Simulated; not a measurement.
He, configuration 1s1.5 2s0.5 (fractional occupations, a model configuration).

Calculated with a radial shooting solver on a logarithmic mesh with Libxc functionals: non-relativistic Kohn-Sham, LDA (Slater exchange, Perdew-Wang correlation), spin-polarised, spherical densities, point nucleus; open shells are filled with parallel spins first.

Energy parts (eV):
part                    energy
total                  -68.266
kinetic                 66.888
electron-nucleus      -152.506
Hartree                 38.578
exchange-correlation   -21.226

Orbitals (lengths in bohr, moments of r in powers of bohr; r(max) is where P^2 peaks):
orbital	occ.	eigenvalue (eV)	r(max)	<r>
1s up	1	-24.6420	0.5355	0.8549
1s down	0.5	-21.6281	0.5537	0.8963
2s up	0.5	-1.6950	4.605	5.603
2s down	0	-1.1901	4.999	6.237
2p up	0	-0.8308	5.499	6.690
2p down	0	-0.4689	6.452	7.981

The highest occupied level is 2s up at -1.695 eV. Virial ratio -V/T = 2.02060. Spin moment in Bohr magnetons: 1. Summed over all electrons, <r^2> = 20.03 bohr^2, which gives a Langevin (diamagnetic) susceptibility term of -15.9 x 10^-6 cm^3/mol. The density falls to 0.001 e/bohr^3 at r = 2.54 bohr.

The calculation behind this needed 0.06 s on one thread (processor not recorded).
